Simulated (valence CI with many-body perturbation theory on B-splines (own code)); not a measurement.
Values are calculated unless marked as measured or tabulated.
**Ladder of approximations for Og37+**

Method: configuration interaction combined with many-body perturbation theory (CI+MBPT): three valence electrons over a frozen Dirac-Fock core [Xe] 4f14 5d10, radial functions for each j: 8 s, 8 p, 9 d, 9 f, 6 g, 3 h, 2 i, with the one-electron correlation potential Σ1, the two-electron term Σ2, the three-electron term Σ3, Breit, model QED; selected CI, second order for the rest (own B-spline code, finite nucleus).

No measured spectrum was set against this ion. As an estimate, large intervals hold to a few tenths of a per cent, small ones and those within an open d or f shell to about a per cent. The start configuration was taken from a lighter ion of the sequence.

Each rung adds one term. CI alone is the Dirac-Coulomb CI over the frozen core; QED comes last and gives the full result, which names the levels. Energies are above (5f5/2^3) J=9/2 on the same rung, in cm⁻¹.

Levels are named by their leading jj configuration (3d3/2^4 stands for four electrons in 3d with j = 3/2), which in mixed levels can hold well under half, so a name can repeat and another be missing. Letters in brackets count levels of one name in rising energy.

```
                     Level  CI alone     Σ1     Σ2    Σ3  Breit   QED    Full
           (5f5/2^3) J=3/2     30854    +50  -1442  +261   +511  +5.4   30239
           (5f5/2^3) J=5/2     52112   +103  -1866  +129   +503   +25   51006
(5f5/2^2 5f7/2) J=11/2 [a]     95381  +1511   +985   +71  -2448  +385   95885
 (5f5/2^2 5f7/2) J=9/2 [a]    111985  +1510   +702  -125  -2261  +381  112191
 (5f5/2^2 5f7/2) J=5/2 [a]    123218  +1550   -282   +74  -1902  +388  123045
 (5f5/2^2 5f7/2) J=3/2 [a]    123072  +1557    +43  +500  -1797  +390  123765
    (5f5/2^2 5f7/2) J=13/2    126361  +1593   -687   +14  -2948  +400  124733
 (5f5/2^2 5f7/2) J=7/2 [a]    125858  +1551   +208  -129  -2142  +388  125734
 (5f5/2^2 5f7/2) J=7/2 [b]    140091  +1606  -1072  +107  -1940  +401  139192
    (5f5/2^2 5f7/2) J=15/2    143749  +1597  -2609   +58  -3244  +396  139948
 (5f5/2^2 5f7/2) J=5/2 [b]    148735  +1564  -1943  +264  -1697  +385  147308
     (5f5/2^2 5f7/2) J=1/2    149180  +1588  -1813  +580  -1830  +388  148092
 (5f5/2^2 5f7/2) J=3/2 [b]    149394  +1573  -1753  +376  -1776  +387  148200
(5f5/2^2 5f7/2) J=11/2 [b]    153864  +1592  -2711  +333  -2567  +394  150904
 (5f5/2^2 5f7/2) J=9/2 [b]    166031  +1706  -3143   +87  -2474  +415  162622
(5f5/2 5f7/2^2) J=13/2 [a]    204712  +2981  +1291   +20  -4855  +760  204909
 (5f5/2^2 5f7/2) J=7/2 [c]    211950  +1971  -3731  +172  -2219  +477  208621
 (5f5/2 5f7/2^2) J=9/2 [a]    220593  +3041  +1382  -200  -4539  +770  221047
    (5f5/2 5f7/2^2) J=15/2    228314  +3077   -417  +108  -5384  +780  226477
```

The middle columns are the shifts that each term adds.

How does the ionisation energy move along the ladder, and which term matters most?

CI alone 1177.6, + Σ1 1180.8, + Σ2 1183.6, + Σ3 1183.6, + Breit 1183.3, + QED 1183.4 eV. The largest step is Σ1, 3.3 eV.

Run time: the calculation behind this needed 2.8 min of wall time on one thread of Intel Xeon Platinum 8488C (Sapphire Rapids). The host was shared with other jobs, which can slow a run.
